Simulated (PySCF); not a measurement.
C4H3NO. Atoms are numbered in the order given.

```xyz
9

N      0.0319    -2.6631     0.0000
C     -0.0180    -1.5035     0.0000
C     -0.0997    -0.0821     0.0000
C     -1.0578     0.8690     0.0000
C      0.0745     1.8659     0.0000
O      1.0141     0.7363     0.0000
H     -2.1427     0.9010     0.0000
H      0.2063     2.4771     0.9066
H      0.2063     2.4771    -0.9066
```
Charge 0, spin multiplicity 1.

Coordinates come from a B3LYP-D3(BJ)/def2-SVP optimisation. This is a generated structure with no PubChem entry under its InChIKey; it may be hypothetical.

All values below come from M06-2X/def2-TZVP (PySCF).

Symmetry labels are those of the subgroup Cs that the program uses (full group Cs).

List the valence orbital energies around the gap with their symmetry. (An estimate is asked for; the answer gives what the named calculation found.)


```
orbital  symmetry  energy (eV)
-------  --------  -----------
HOMO−7         A'       -15.74
HOMO−6         A'       -13.33
HOMO−5         A"       -12.74
HOMO−4         A'       -12.49
HOMO−3         A'       -12.08
HOMO−2         A'       -11.56
HOMO−1         A"       -11.29
HOMO           A"        -8.77
LUMO           A"        -0.74
LUMO+1         A'         0.66
LUMO+2         A'         1.98
LUMO+3         A'         2.40
```
